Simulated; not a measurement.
Reactions of CH₈AlBSi₂, SMILES `C[Si]1([SiH3])[BH][AlH]1`.

Program: an electronic-structure code. Geometries: PBE0-D4/def2-TZVP. ΔE: electronic, gas phase. CCSD(T)/CBS adds triple-zeta CCSD(T) − MP2 to the extrapolated MP2 energy (def2 sets, frozen cores). Functionals use def2-TZVPP. For Mg outer-core shells are correlated without core-valence functions, which leaves a few kJ/mol of doubt a bond. One conformer a species, not always the lowest. Close contacts that the SMILES don't draw, and that count in the energies: H···Al 1.90 Å in `C[Si]1([SiH3])[BH][AlH]1`.

```csv
reaction,PBE-D4 (kJ/mol)
`C[Si]1([SiH3])[BH][AlH]1` + `[OH][Mg][SH]` → `[SiH3][O][Mg][SH]` + `C[SiH]1[BH][AlH]1`,-41
`C[Si]1([SiH3])[BH][AlH]1` + `NB(N)O` → `NB(N)O[SiH3]` + `C[SiH]1[BH][AlH]1`,-17
`C[Si]1([SiH3])[BH][AlH]1` + `[BH2][AlH][OH]` → `[BH2][AlH][O][SiH3]` + `C[SiH]1[BH][AlH]1`,-27
`C[Si]1([SiH3])[BH][AlH]1` + `CSS` → `CSS[SiH3]` + `C[SiH]1[BH][AlH]1`,6
`C[Si]1([SiH3])[BH][AlH]1` + `N=C(N)O` → `N=C(N)O[SiH3]` + `C[SiH]1[BH][AlH]1`,-3
```

Q: Give the CCSD(T)/CBS values in the same order. (An estimate is asked.)

A: the program gave: -69, -42, -54, -6, -27 kJ/mol.

Largest T1 diagnostic: 0.016, for `C[Si]1([SiH3])[BH][AlH]1`.

Wall times of runs on species here (5 to 13 atoms): PBE-D4/def2-TZVPP single point (12 runs), 1.1 to 4.3 s each; PBE0-D4/def2-TZVP vibrational analysis (12 runs), 24 s to 3 min each. They ran on 2 to 4 threads of various Arm Neoverse and Intel Xeon processors (where recorded). Some hosts were shared, so the times are rough. The program was a development build.
